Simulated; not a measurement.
Reactions of CH5BBrN, SMILES `CB(N)Br`.

Program: an electronic-structure code. Geometries: PBE0-D4/def2-TZVP. ΔE: electronic, gas phase. CCSD(T)/CBS is the MP2 limit (def2-TZVPP, def2-QZVPP) plus CCSD(T) − MP2 in def2-TZVPP, frozen cores. This one scheme is used for every species. Functionals use def2-TZVPP. def2 core potentials past Kr. For Br, I, Se outer-core shells are correlated without core-valence functions, which leaves a few kJ/mol of doubt a bond. Scalar relativity is left out up to krypton. One conformer a species, not always the lowest.

| reaction | ωB97M-V (kJ/mol) | HF/CBS(def2) (kJ/mol) | CCSD/CBS(def2) (kJ/mol) | CCSD(T)/CBS(def2) (kJ/mol) |
| --- | --- | --- | --- | --- |
| `CB(N)Br` + `[SiH3][SiH2]I` → `NBBr` + `C[SiH]([SiH3])I` | 1 | 5 | 1 | 0 |
| `CB(N)Br` + H–F → `NB(F)Br` + CH₄ | -128 | -146 | -121 | -119 |
| `CB(N)Br` + `BN` → `BNB(C)N` + HBr | 15 | 11 | 14 | 15 |
| `CB(N)Br` + `C#CCOCF` → `NB(F)Br` + `C#CCOCC` | -131 | -140 | -136 | -134 |
| `CB(N)Br` + `CO[SiH2][SeH]` → `COB(C)Br` + `N[SiH2][SeH]` | 23 | 29 | 24 | 22 |
| `CB(N)Br` + `NC(=S)CF` → `CB(Br)CF` + `NC(N)=S` | 121 | 116 | 124 | 126 |
| `CB(N)Br` + `O[Si](O)([SiH3])O[SiH3]` → `NB(Br)O[SiH3]` + `C[Si](O)(O)[SiH3]` | 23 | 32 | 27 | 26 |
| `CB(N)Br` + silanol → `CB(N)[SiH2]O` + HBr | 113 | 129 | 114 | 113 |
| `CB(N)Br` + `[F][Al]([Cl])[SeH]` → `C[Se][Al]([F])[Cl]` + `NBBr` | 60 | 58 | 59 | 57 |
| `CB(N)Br` + `C[SiH2][SiH](O)Cl` → `CB(Cl)Br` + `C[SiH2][SiH](N)O` | 96 | 102 | 95 | 94 |

Largest T1 diagnostic: 0.016, for `NC(=S)CF`.

Wall-clock times of runs on species here (2 to 14 atoms): PBE0-D4/def2-TZVPP single point (28 runs), 0.15 to 5.5 s each on 2 to 4 threads, plus one NVIDIA H100 GPU for 2 of the runs; PBE0-D4/def2-TZVP vibrational analysis (21 runs), 1.2 s to 5.1 min each on 2 to 4 threads. They ran on various AMD EPYC and Arm Neoverse processors (where recorded). Some hosts and some GPUs were shared, and the program was a development build.
